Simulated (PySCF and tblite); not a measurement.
The numbers below are computed, except where a source is named.
System: C₅H₄BF₃, numbered as in [F:1][B:2]([F:3])/[CH:4]=[CH:5]\[C@H:6]1[CH:7]=[C:8]1[F:9].

Level: BP86/pcSseg-1 + D3(BJ) on GFN2-xTB stationary points, with GFN2-xTB thermal terms. Rates follow Eyring's equation with the number of equivalent paths and no tunnelling. Run with tblite and PySCF.

(1) What barrier does the rotation about the B2–C4 bond (torsion F1–B2–C4–C5 from 0° to 180°, rising) meet, and how fast is it at 298 K?

Answers

(1) The electronic barrier is 5.3 kcal/mol and ΔG‡(298 K) 5.3 kcal/mol, over a C1 saddle with an imaginary mode of 56i cm⁻¹ (GFN2-xTB). With 2 equivalent paths, k is 1.5×10⁹ s⁻¹, a mean lifetime of the start of 650 ps against this motion.

Timing: the calculation behind this (13 atoms in its input) took 51 s of wall time on one thread of Arm Neoverse V2, with a peak memory of 0.66 GiB. The host was shared with other jobs.
